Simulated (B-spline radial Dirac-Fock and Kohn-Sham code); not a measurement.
## Ionisation of each subshell: Rn⁴⁺

System: the Rn⁴⁺ ion, [Xe] 4f14 5d10 6s2 6p2; nuclear rms radius 5.6915 fm (A = 222).

Model: Dirac-Fock (average of configuration) total-energy differences with a finite nucleus, the Breit interaction including its frequency dependence, and self-energy and vacuum-polarisation corrections. Program: a radial B-spline solver. The model has no electron correlation. Energies are counted from the vacuum level.

All terms are in eV, carry their sign (relaxation lowers the binding energy) and add up to the binding energy; ⟨r⟩ is the mean radius of the orbital in the initial state.

```
  subshell  −ε (Koopmans)  relaxation    Breit      QED  binding energy  ⟨r⟩ (bohr)
    K (1s)        99124.1      -97.15  -379.93  -201.77         98445.3       0.015
   L1 (2s)        18243.2      -57.58   -45.43   -31.98         18108.2       0.062
L2 (2p1/2)        17523.0      -62.93   -75.20    -1.53         17383.3       0.051
L3 (2p3/2)        14768.5      -58.04   -42.16    -3.84         14664.4       0.060
   M1 (3s)         4583.8      -31.61    -8.65    -7.50          4536.1       0.162
M2 (3p1/2)         4259.0      -33.04   -14.76    -0.56          4210.7       0.153
M3 (3p3/2)         3628.7      -30.34    -7.64    -0.99          3589.7       0.170
M4 (3d3/2)         3107.3      -33.76    -6.44     0.56          3067.6       0.148
M5 (3d5/2)         2976.4      -32.85    -4.17     0.22          2939.6       0.153
   N1 (4s)         1168.2      -13.12    -1.84    -1.92          1151.3       0.356
N2 (4p1/2)         1024.1      -13.19    -3.26    -0.09          1007.6       0.356
N3 (4p3/2)          863.6      -11.73    -1.42    -0.21           850.2       0.390
N4 (4d3/2)          630.4      -11.81    -0.94     0.17           617.8       0.391
N5 (4d5/2)          600.2      -11.36    -0.42     0.09           588.5       0.402
N6 (4f5/2)          294.2      -11.74     0.14     0.14           282.7       0.403
N7 (4f7/2)          287.0      -11.50     0.36     0.11           275.9       0.409
   O1 (5s)          272.4       -3.67    -0.33    -0.41           268.0       0.775
O2 (5p1/2)          217.9       -3.45    -0.58     0.00           213.9       0.818
O3 (5p3/2)          184.3       -2.87    -0.19    -0.02           181.2       0.897
O4 (5d3/2)          102.8       -2.25    -0.05     0.05           100.5       1.043
O5 (5d5/2)          98.11       -2.09     0.03     0.03           96.08       1.076
   P1 (6s)          66.82       -0.44    -0.05    -0.08           66.24       1.772
 P2,3 (6p)          49.80       -0.26    -0.05     0.00           49.49       2.158
```

For the deepest level, K (1s), the Breit terms make up -0.386 % of the binding energy, QED -0.205 % and orbital relaxation -0.099 %.

Spin-orbit splittings: 2p 2718.9 eV, 3p 620.9 eV, 3d 128.0 eV, 4p 157.3 eV, 4d 29.29 eV, 4f 6.80 eV, 5p 32.62 eV, 5d 4.47 eV.

Going to the tabulated ground configuration of the next ion removes an electron from P2,3 (6p), computed at 49.49 eV. NIST lists 52.9 ± 1.9 eV as the ionisation energy of this species (theoretical), +3.41 eV from the computed value. Where a p, d or f shell is open in either ion the computed value averages over both j values and all terms, while the table refers to the lowest levels; that difference holds spin-orbit splitting (largest in heavy or highly charged ions), term energies where several electrons share open shells, and correlation, and it can reach 10 % or more.
